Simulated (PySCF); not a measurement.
**A small calculation by hand: oscillator strength and radiative lifetime**

In(Cl)2(NHMe) (CH4Cl2InN), SMILES C[NH][In]([Cl])[Cl].

The structure is a stationary point at r2SCAN-D4/def2-SVP. The structure was generated by enumeration; whether it is a known compound was not checked. The def2 effective core potentials stand for the cores of In; spin–orbit coupling is left out. One conformer was computed; it need not be the lowest.

TDA-B3LYP/def2-SVPD in PySCF puts the first singlet state with f over 0.02 at 3.50 eV (vertical), with the transition dipole (0.072, -0.311, -0.467) in atomic units.

Question: Find the oscillator strength, the wavelength and the radiative lifetime that this transition would have in vacuum if emission retraced absorption.

Answer: 
|μ|² = 0.3200 au, so |μ| = 1.44 D. ΔE = 3.50/27.211 = 0.1286 hartree. f = (2/3) ΔE |μ|² = 0.027 (the program prints 0.027).
λ = 1239.84/3.50 = 354 nm; ν = 28229 cm⁻¹.
Einstein's coefficient A = 0.6670 ν² f s⁻¹ (ν in cm⁻¹) = 1.5e7 s⁻¹, so τ = 1/A = 69 ns. This state is S1. The figure is the radiative limit of this one transition; relaxation, internal conversion, crossing to triplets and a medium change what is measured.
